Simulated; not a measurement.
Ionisation ladder of francium, from Fr to Fr3+. Each ion is in the ground configuration listed by NIST, and IE = E(next ion) - E(this ion). Method: scalar-relativistic Kohn-Sham, PBE, spin-polarised, spherical densities, finite nucleus; open shells are filled with parallel spins first (spin-orbit coupling, left out, can overturn this in heavy ions); Fermi nuclear charge, rms radius 5.6951 fm; computed with a radial shooting solver on a logarithmic mesh with Libxc functionals.

species,configuration,E (hartree),"IE, Delta-SCF (eV)",-e(HOMO) (eV),HOMO,<r> HOMO (bohr),"IE, NIST (eV)",kind,error (eV)
Fr,[Rn] 7s1,-24248.4050,4.150,2.354,7s up,5.45,4.073,exp.,+0.077
Fr+,[Rn],-24248.2525,21.868,17.418,6p,2.24,22,semi-emp.,-0.532
Fr2+,[Hg] 6p5,-24247.4488,31.117,26.432,6p down,2.15,34,semi-emp.,-2.383
Fr3+,[Hg] 6p4,-24246.3053,40.764,35.901,6p down,2.08,39,theory,+1.664

Reference values: NIST Atomic Spectra Database (exp. = measured, semi-emp. = semi-empirical, theory = theoretical value adopted there). Errors are taken from the NIST values before rounding. The ionisation energy per charge of the ion left behind rises most, in proportion, at Fr+ ([Rn]), from 4.150 to 10.934 eV. Against the entries that are not theoretical the mean signed error is -2.5 % and the largest -7.1 %. Open shells are spherical and high-spin; term and fine-structure splittings are not resolved. Spin-orbit splitting is averaged out at the scalar-relativistic level.

Timing: 5 timed runs behind this needed 0.35 to 4.6 s of wall time each (median 0.36 s), on one thread (processor not recorded).
